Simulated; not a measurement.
Values are calculated unless marked as measured or tabulated.
Ionisation ladder of barium, from Ba to Ba21+. Each ion is in the ground configuration listed by NIST, and IE = E(next ion) - E(this ion). Code: a radial shooting solver on a logarithmic mesh with Libxc functionals. Model: Dirac Kohn-Sham, PBE, spin-unpolarised, spherical densities, point nucleus; open shells are shared between the two j in proportion to 2j + 1.

species	configuration	E (hartree)	IE, Delta-SCF (eV)	-e(HOMO) (eV)	HOMO	<r> HOMO (bohr)	IE, NIST (eV)	kind	error (eV)
Ba	[Xe] 6s2	-8139.3267	5.361	3.229	6s1/2	4.79	5.212	exp.	+0.150
Ba+	[Xe] 6s1	-8139.1297	9.978	7.582	6s1/2	4.33	10.004	exp.	-0.025
Ba2+	[Xe]	-8138.7630	36.519	30.243	5p3/2	1.92	35.844	exp.	+0.675
Ba3+	[Kr] 4d10 5s2 5p5	-8137.4209	48.059	41.426	5p3/2	1.85	47.0	semi-emp.	+1.059
Ba4+	[Kr] 4d10 5s2 5p4	-8135.6548	60.140	53.186	5p3/2	1.80	58	theory	+2.140
Ba5+	[Kr] 4d10 5s2 5p3	-8133.4447	72.693	65.449	5p3/2	1.75	71	theory	+1.693
Ba6+	[Kr] 4d10 5s2 5p2	-8130.7732	85.657	78.150	5p3/2	1.70	86	theory	-0.343
Ba7+	[Kr] 4d10 5s2 5p1	-8127.6254	98.986	91.232	5p3/2	1.66	101	theory	-2.014
Ba8+	[Kr] 4d10 5s2	-8123.9877	132.06	124.49	5s1/2	1.47	131	semi-emp.	+1.6
Ba9+	[Kr] 4d10 5s1	-8119.1346	147.46	139.70	5s1/2	1.44	146.5	semi-emp.	+0.9
Ba10+	[Kr] 4d10	-8113.7155	243.21	228.42	4d5/2	0.780	241	theory	+2.2
Ba11+	[Kr] 4d9	-8104.7777	271.10	255.88	4d5/2	0.767	267	theory	+4.0
Ba12+	[Kr] 4d8	-8094.8150	299.74	284.10	4d5/2	0.754	296	theory	+3.7
Ba13+	[Kr] 4d7	-8083.7997	329.11	313.07	4d5/2	0.741	325	theory	+4.1
Ba14+	[Kr] 4d6	-8071.7051	359.19	342.75	4d5/2	0.729	354	theory	+5.2
Ba15+	[Kr] 4d5	-8058.5052	389.95	373.12	4d5/2	0.718	390	theory	-0.1
Ba16+	[Kr] 4d4	-8044.1748	421.38	404.17	4d5/2	0.708	422	theory	-0.6
Ba17+	[Kr] 4d3	-8028.6894	453.46	435.88	4d5/2	0.697	455	theory	-1.5
Ba18+	[Kr] 4d2	-8012.0252	486.17	468.23	4d5/2	0.687	488	theory	-1.8
Ba19+	[Kr] 4d1	-7994.1588	519.49	501.19	4d5/2	0.678	520	theory	-0.5
Ba20+	[Kr]	-7975.0678	654.25	630.14	4p3/2	0.651	646	theory	+8.2
Ba21+	[Ar] 3d10 4s2 4p5	-7951.0247	689.59	665.13	4p3/2	0.644	679	theory	+10.6

Reference values: NIST Atomic Spectra Database (exp. = measured, semi-emp. = semi-empirical, theory = theoretical value adopted there). Errors are taken from the NIST values before rounding. The ionisation energy per charge of the ion left behind rises most, in proportion, at Ba2+ ([Xe]), from 4.989 to 12.173 eV. Against the entries that are not theoretical the mean signed error is +1.4 % and the largest +2.9 %. Spin polarisation and multiplet splitting are left out, so open shells lie too high by an amount that depends on their filling. Sharing an open shell by 2j + 1 raises it above the true ground level by a part of the spin-orbit splitting, which enters the differences from NIST.

Beside tabulated values, note that spin-unpolarised runs miss the spin-polarisation part of the exchange energy of open shells.

Run times: 23 timed runs behind this needed 0.09 to 0.14 s of wall time each (median 0.12 s), on one thread (processor not recorded).
